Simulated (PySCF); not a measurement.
**Spinor energies of Cf⁶⁸⁺ (californium, charge +68)**

Start: [Ar] 3d10 4s2. Calculated with PySCF 2.14 in an even-tempered Gaussian basis (17 s from 5.8 bohr⁻², ratio 2.6; 15 p from 7.6 bohr⁻², ratio 2.6; 10 d from 7.6 bohr⁻², ratio 2.6; 6 f from 7.8 bohr⁻², ratio 2.8): generalised Hartree-Fock with the X2C-1e Hamiltonian and a Gaussian nucleus; spin-orbit coupling (SO) screened by Boettger's factors.

| spinor shell | electrons | ε, screened SO (eV) | weight of nominal j (screened SO) | rms radius, screened SO (bohr) |
| --- | --- | --- | --- | --- |
| 1s1/2 | 2 | -140285.8 | 1.000 | 0.0138 |
| 2s1/2 | 2 | -30641.3 | 1.000 | 0.0559 |
| 2p1/2 | 2 | -29760.0 | 1.000 | 0.0466 |
| 2p3/2 | 4 | -24473.7 | 1.000 | 0.0569 |
| 3s1/2 | 2 | -11038.2 | 1.000 | 0.141 |
| 3p1/2 | 2 | -10647.8 | 1.000 | 0.133 |
| 3p3/2 | 4 | -9340.5 | 1.000 | 0.152 |
| 3d3/2 | 4 | -8772.0 | 1.000 | 0.131 |
| 3d5/2 | 6 | -8512.8 | 1.000 | 0.135 |
| 4s1/2 | 2 | -5428.3 | 1.000 | 0.280 |

| quantity | screened SO |
| --- | --- |
| E (hartree) | -28796.68697 |
| M_J | 0 |
| ⟨J²⟩ | 0.000 |
| ⟨L²⟩ | 0.232 |
| ⟨S²⟩ | 0.232 |

Breit and QED terms are absent; they matter most for the inner s and p1/2 levels.

Densities and radii are taken from the X2C orbitals without a picture-change correction, which distorts them close to the nucleus.

Cost: the PySCF run behind this took 25 s of wall time on one thread of Arm Neoverse N1. The host was shared, so the time is rough. Work shared with other runs, such as the integrals, isn't counted.
